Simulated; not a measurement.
Program: an electronic-structure code.

Input:

```yaml
crystal:
  lattice:
    - [-2.29, -3.966396, 0.0]
    - [3.435, -1.983198, 0.0]
    - [0.0, 0.0, 7.17686]
  atoms:
    - { symbol: Be, position: [0.75052251, 0.50362939, -0.00235954] }
    - { symbol: Be, position: [0.51016438, 0.33758562, 0.24655631] }
    - { symbol: Be, position: [0.75048626, 0.50473205, 0.50172673] }
    - { symbol: Be, position: [0.50243893, 0.33427492, 0.75032025] }
    - { symbol: Be, position: [0.50237088, -0.00162275, 0.00056042] }
    - { symbol: Be, position: [0.25036451, 0.8250897, 0.24631449] }
    - { symbol: Be, position: [0.51009204, -0.00475195, 0.50427676] }
    - { symbol: Be, position: [0.25051829, 0.83830587, 0.75336605] }
    - { symbol: Be, position: [0.25053035, 0.49438123, -0.00249335] }
    - { symbol: Be, position: [-0.00920091, 0.33736195, 0.24658284] }
    - { symbol: Be, position: [0.250405, 0.50755155, 0.50458567] }
    - { symbol: Be, position: [-0.00153818, 0.33437623, 0.75031373] }
    - { symbol: Be, position: [-0.00147729, -0.00167506, 0.00054666] }
    - { symbol: Be, position: [0.75049905, 0.82810774, 0.24903046] }
    - { symbol: Be, position: [-0.00921691, -0.0045321, 0.50425264] }
    - { symbol: Be, position: [0.75048902, 0.8291031, 0.75314743] }
    - { symbol: H, position: [0.25084746, 0.16618371, 0.37556507] }
basis:
  ecutwfc: 420.0
kpoints:
  mp_grid: { grid: [4, 4, 3] }
hamiltonian:
  xc: pbe
scf:
  occupations: { method: gaussian, width: 0.05 }
  lower_state_search: "off"
  max_iter: 57
neb:
  images: 0
  f_tol: 0.05
  initial_path: idpp
  max_iterations: 8
  final_atoms:
    - { symbol: Be, position: [0.74958576, 0.50468556, -0.00122585] }
    - { symbol: Be, position: [0.50925264, 0.33730207, 0.25391367] }
    - { symbol: Be, position: [0.74970223, 0.50363604, 0.50283754] }
    - { symbol: Be, position: [0.50167306, 0.33442484, 0.75023139] }
    - { symbol: Be, position: [0.50929629, -0.00466459, -0.00374168] }
    - { symbol: Be, position: [0.24965674, 0.82519479, 0.25419486] }
    - { symbol: Be, position: [0.50163427, -0.00165776, 0.49998299] }
    - { symbol: Be, position: [0.24970764, 0.83831894, 0.74715512] }
    - { symbol: Be, position: [0.24965078, 0.50760214, -0.00408679] }
    - { symbol: Be, position: [-0.01002834, 0.33751495, 0.25393646] }
    - { symbol: Be, position: [0.24970207, 0.4943871, 0.50300426] }
    - { symbol: Be, position: [-0.00230983, 0.33429802, 0.7502224] }
    - { symbol: Be, position: [-0.01001092, -0.00484656, -0.00375342] }
    - { symbol: Be, position: [0.74956794, 0.82801764, 0.25145985] }
    - { symbol: Be, position: [-0.00226064, -0.00154629, 0.49999453] }
    - { symbol: Be, position: [0.74971948, 0.82908397, 0.7473495] }
    - { symbol: H, position: [0.24922403, 0.16624306, 0.12487016] }
  order_check: true
```

Run as:

```bash
$ dft run input.yaml --threads 1 --pin off --max-ram 3072MiB --backend cpu --events-out ev --progress --plain --runs-dir out
```

What happens when this is run?

The program refused the input.

```
Error: invalid value for `neb.images`: must be ≥ 1; got 0
```

Time and hardware: the PBE path search behind this (17 atoms in its input) lasted 0.03 s of wall time on one thread of Arm Neoverse V1. The host was shared, and the program was a development build.
